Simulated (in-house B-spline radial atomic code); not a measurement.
Atomic self-consistent-field run: Rn¹⁰⁺. Method: scalar-relativistic (X2C) CAM-B3LYP, spin-polarised, spherical fractional occupations, Fermi nucleus of rms radius 5.6915 fm. Calculated with an all-electron radial atomic-structure program (B-spline basis).

Command:
```bash
python run_scf.py task.json out
```
Settings (nuclear radius in fm, mass in u):
```
Z                86
configuration    [Xe] 4f14 5d8
hamiltonian      x2c
method           camb3lyp
spin_polarised   True
nucleus          fermi
rms_radius       5.6915
atomic_mass      222.01758
speed_of_light   137.035999084
```

Output (hartree, bohr):
```
 radial grid: 65 intervals, B-splines of order 8, outer radius 13.5514 bohr

 iter        energy (Eh)    residual
    1      -23522.836210    1.23e+00
    2      -23533.024980    4.51e-01
    3      -23536.329046    1.03e-01
    4      -23536.444215    3.46e-02
    5      -23536.457678    9.78e-03
    6      -23536.458662    2.14e-03
    7      -23536.458720    1.30e-04
    8      -23536.458720    5.94e-06
    9      -23536.458720    7.45e-07

 total energy                    -23536.45872
 kinetic                           27922.7710
 electron-nucleus                 -59588.8567
 Hartree                            8555.4000
 exact exchange                      -85.7965
 exchange-correlation               -339.9764

 orbital      occ     eigenvalue          <r>       <r^2>       <1/r>       r_max
 1s up      1.000     -3619.3506    0.0141428 0.000285777     123.879    0.008085
 1s down    1.000     -3619.3505    0.0141428 0.000285777     123.879    0.008085
 2s up      1.000      -664.8496     0.062296  0.00466682     29.3728     0.05321
 2s down    1.000      -664.8349    0.0622956  0.00466676     29.3731     0.05321
 2p up      3.000      -568.2449    0.0572504  0.00402988     22.6485     0.04412
 2p down    3.000      -568.2316    0.0572497   0.0040298     22.6488     0.04412
 3s up      1.000      -167.9617     0.162489   0.0303626     10.4617      0.1509
 3s down    1.000      -167.9557     0.162485   0.0303611     10.4618      0.1509
 3p up      3.000      -140.4159     0.164865   0.0316479     8.70347      0.1514
 3p down    3.000      -140.4092      0.16486   0.0316458      8.7036      0.1514
 3d up      5.000      -112.4199     0.150497   0.0265031     7.96227      0.1237
 3d down    5.000      -112.4079     0.150501    0.026504     7.96202      0.1238
 4s up      1.000       -44.6729     0.356421    0.143522      4.3819       0.338
 4s down    1.000       -44.6577     0.356445    0.143534     4.38111       0.338
 4p up      3.000       -35.5596     0.379948    0.164138     3.74637      0.3568
 4p down    3.000       -35.5449     0.379945    0.164119     3.74588      0.3569
 4d up      5.000       -25.0872      0.39815    0.182746     3.33246      0.3623
 4d down    5.000       -25.0682     0.398129    0.182698     3.33212      0.3624
 5s up      1.000       -13.1465     0.763209    0.650506     1.86524      0.7189
 5s down    1.000       -13.0645     0.761786    0.648263     1.87092      0.7177
 5p up      3.000       -10.3904     0.850628    0.810422     1.59129      0.7931
 5p down    3.000       -10.2881     0.849588    0.808794      1.5948      0.7918
 4f up      7.000       -13.8601     0.405799    0.194625     2.95714      0.3206
 4f down    7.000       -13.8429     0.405342    0.194073     2.95914      0.3206
 5d up      5.000        -7.1251      1.00249     1.13396     1.30816      0.9112
 5d down    3.000        -6.9183      1.00608     1.14311     1.30416      0.9116
```

Cost of the run: 2.1 s on 1 thread of Arm Neoverse V2, on a shared host.

Caution: exact exchange at fractional occupations of open shells leaves self-interaction of up to several eV.

One-electron X2C: radii and densities carry no picture-change correction, so inner-shell <1/r> comes out high (for 1s by about 2 % at Z = 33, 5 % at 54, 10 % at 75, 30 % at 118) and <r> low.
